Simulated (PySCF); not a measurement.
Isomers of C6H11N, one GFN2-xTB conformer each. Single-point energies are computed at PBE0/pcSseg-1 (PySCF, gas phase, no added dispersion term), electronic only.

| SMILES | GFN2-xTB relative energy (kcal/mol) |
| --- | --- |
| C/C=C1/CCNC1 | 0.0 |
| C=C1CC[C@@H]1CN | 18.9 |

Conformers: `[CH3:1]/[CH:2]=[C:3]1/[CH2:4][CH2:5][NH:6][CH2:7]1` with C2–C3–C4–C5 -162°, C3–C4–C5–N6 -35°, C4–C5–N6–C7 42°, C5–N6–C7–C3 -32°; `[CH2:1]=[C:2]1[CH2:3][CH2:4][C@@H:5]1[CH2:6][NH2:7]` with C4–C5–C6–N7 -168°, C5–C6–N7–H -57° and 62°.

Problem. What does PBE0/pcSseg-1 give for the same structures?

Solution. 
```tsv
SMILES	PBE0/pcSseg-1 E (Eh)	PBE0/pcSseg-1 (kcal/mol)	GFN2-xTB (kcal/mol)	point group
C/C=C1/CCNC1	-289.59630	0.0	0.0	C1
C=C1CC[C@@H]1CN	-289.57001	16.5	18.9	C1
```

Both levels put the same isomer lowest. As drawn, the higher has a four-membered ring, which the lower lacks.

Problem. Which frontier levels, dipoles and rotational constants go with these structures?

Solution. 
```
         SMILES  HOMO (eV, PBE0/pcSseg-1)  LUMO (eV)  dipole (D)     A, B, C (MHz)
   C/C=C1/CCNC1                     -6.20       0.61        1.02  6046, 1796, 1457
C=C1CC[C@@H]1CN                     -6.63       0.14        1.32  3821, 2331, 1608
```

Time and hardware: of two timed runs behind this (PBE0/pcSseg-1 NMR shielding; inputs of 18 atoms), the shorter took 23 s of wall time and the longer 75 s, on one thread of Intel Xeon Platinum 8488C or Intel Xeon at 2.5 GHz. The hosts were shared, so the times are rough.
